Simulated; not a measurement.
C2H3AgO⁺, that is Ag(CO)Me with one electron fewer. Total charge 1; doublet. Geometry PBE-D4/def2-SVP; atoms count from 1.

```xyz
7

Ag    0.126   -0.053    0.550
C     0.593   -0.250    2.600
O     0.842   -0.355    3.700
C    -0.360    0.152   -1.580
H     0.643    0.407   -1.972
H    -1.105    0.968   -1.519
H    -0.739   -0.868   -1.779
```

In the def2 sets Ag takes a core potential; there is no spin–orbit coupling.

Q: Estimate the Mulliken populations from the PBE0/def2-TZVP orbitals of the program.

A: 
| atom | charge (e) | spin (α − β) | d electrons |
| --- | --- | --- | --- |
| Ag1 | 0.48 | 0.34 | 9.78 |
| C2 | 0.15 | -0.02 | – |
| O3 | 0.11 | 0.00 | – |
| C4 | -0.35 | 0.73 | – |
| H5 | 0.20 | -0.02 | – |
| H6 | 0.20 | -0.02 | – |
| H7 | 0.20 | -0.02 | – |
Mulliken values depend strongly on the basis.

Q: Where does the spin sit?

A: Summed by element: Ag 0.34, C 0.71, O 0.00, H -0.05, of 1 unpaired in all. Largest on single atoms: C4 0.73, Ag1 0.34, C2 -0.02.

Q: And the Mayer bond orders between heavy atoms (over 0.3)?

A: Ag1–C2 0.66 (2.11 Å); Ag1–C4 0.59 (2.19 Å); C2–O3 2.52 (1.13 Å).
